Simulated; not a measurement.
Initial-state core-level shifts of the californium ion Cf+ when its valence configuration changes from [Rn] 5f10 7s1. Calculated with a radial shooting solver on a logarithmic mesh with Libxc functionals: non-relativistic Kohn-Sham, PBE, spin-polarised, spherical densities, point nucleus; open shells are filled with parallel spins first (spin-orbit coupling, left out, can overturn this in heavy ions); relativity is left out, which matters for an element this heavy. Shifts are changes of the shell-averaged eigenvalues in eV (positive: less bound); the change of the density at the nucleus, which sets a Mossbauer isomer shift, is in e/bohr^3, on a base of 6.808e+05.

[
 {"valence": "5f10.5 7s0.5", "2p": "+4.275", "3p": "+4.422", "4p": "+4.382", "4f": "+4.401", "density at nucleus": "-12.07"},
 {"valence": "5f9 7s2", "2p": "-9.151", "3p": "-9.480", "4p": "-9.362", "4f": "-9.409", "density at nucleus": "+28.84"},
 {"valence": "5f10 6d0.5 7s0.5", "2p": "+1.185", "3p": "+1.172", "4p": "+1.172", "4f": "+1.171", "density at nucleus": "-6.45"},
 {"valence": "5f10 6d1", "2p": "+2.310", "3p": "+2.286", "4p": "+2.288", "4f": "+2.285", "density at nucleus": "-12.33"},
 {"valence": "5f10 7p1", "2p": "-1.029", "3p": "-1.028", "4p": "-1.030", "4f": "-1.030", "density at nucleus": "-10.78"},
 {"valence": "5f9 7s1 7p1", "2p": "-9.941", "3p": "-10.274", "4p": "-10.157", "4f": "-10.204", "density at nucleus": "+16.10"},
 {"valence": "5f9 6d1 7s1", "2p": "-6.337", "3p": "-6.703", "4p": "-6.589", "4f": "-6.638", "density at nucleus": "+12.86"},
 {"valence": "5f7 6d3 7s1", "2p": "-19.476", "3p": "-20.745", "4p": "-20.271", "4f": "-20.453", "density at nucleus": "+40.01"},
 {"valence": "5f8 7s1 7p2", "2p": "-20.301", "3p": "-21.015", "4p": "-20.723", "4f": "-20.831", "density at nucleus": "+34.05"}
]

Cost: 10 timed runs behind this took 0.2 to 0.24 s of wall time each (median 0.21 s), on one thread (processor not recorded).
